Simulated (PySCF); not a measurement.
(FGaNMe)3 ring, C₃H₉F₃Ga₃N₃.
Z-matrix (Å and degrees, PBE0-D3(BJ)/def2-SVP geometry), rows numbered from 1:
```
Ga
F   1  1.7548
N   1  1.8243  2  118.48
C   3  1.4619  1  120.91  2    -2.29
Ga  3  1.8245  1  117.88  2   178.32
F   5  1.7553  3  119.24  1  -177.42
N   5  1.8245  3  122.01  1     0.40
C   7  1.4615  5  120.99  3   179.22
Ga  7  1.8237  5  117.91  3    -0.07
F   9  1.7547  7  118.88  5  -178.87
N   1  1.8238  2  119.23  3   178.19
C  11  1.4615  1  121.20  2     2.05
H   4  1.1041  3  112.17  1   -95.42
H   4  1.1011  3  111.22  1    24.39
H   4  1.1014  3  111.57  1   144.41
H   8  1.1018  7  111.47  5    32.18
H   8  1.1043  7  112.21  5   -87.88
H   8  1.1011  7  111.40  5   152.15
H  12  1.1015 11  111.36  1   -29.40
H  12  1.1014 11  111.41  1  -149.23
H  12  1.1039 11  112.28  1    90.70
```

The closed-shell ground state was solved at several levels (PySCF, density fitting, gas phase). The calculation is non-relativistic and has no spin–orbit coupling, an omission that weighs most on gallium.

```csv
level,basis functions,total energy (Eh),HOMO (eV),LUMO (eV),gap (eV),dipole (D)
CAM-B3LYP/def2-SVPD,375,-6357.3398,-8.69,-0.83,7.86,0.27
B3LYP/pcSseg-1 (pcSseg-2 on Ga),387,-6358.5770,-6.99,-1.73,5.26,0.20
PBE0/pcSseg-1 (pcSseg-2 on Ga),387,-6357.0338,-7.22,-1.42,5.80,0.21
```

Q: What might PBE/pcSseg-1 (pcSseg-2 on Ga) (387 basis functions) give for the same quantities?

A: Total energy -6356.9302 Eh, HOMO -5.92 eV, LUMO -2.35 eV, gap 3.57 eV, dipole 0.18 D.

Q: Over all these levels, which gives the widest orbital gap and which the narrowest?

A: CAM-B3LYP/def2-SVPD (range-separated hybrid) has the widest, 7.86 eV, and PBE/pcSseg-1 (pcSseg-2 on Ga) (GGA) the narrowest, 3.57 eV. Functional and basis both differ between the two, so the spread mixes both effects.

Q: In the pcSseg-1 (pcSseg-2 on Ga) basis, how does the gap go with the fixed share of exact exchange?

A: PBE (0 %) 3.57 eV; B3LYP (20 %) 5.26 eV; PBE0 (25 %) 5.80 eV. Each rise in the share widens the gap here.

Q: How far do the dipole and the HOMO energy spread over the levels?

A: The dipole runs from 0.18 to 0.27 D (mean 0.22 D) and the HOMO from -8.69 to -5.92 eV.

One conformer stands for the species.

Wall time of the runs with 21 atoms in the input: B3LYP/pcSseg-1 Ga:pcSseg-2 NMR shielding, 1.9 min; PBE/pcSseg-1 Ga:pcSseg-2 NMR shielding, 2 min; PBE0/pcSseg-1 Ga:pcSseg-2 NMR shielding, 2.3 min; TDDFT CAM-B3LYP/def2-SVPD, 3.6 min. They ran on 2 threads of Intel Xeon Platinum 8375C. The times give a sense of scale, and aren't a controlled comparison. The hosts were shared, so the times are rough.
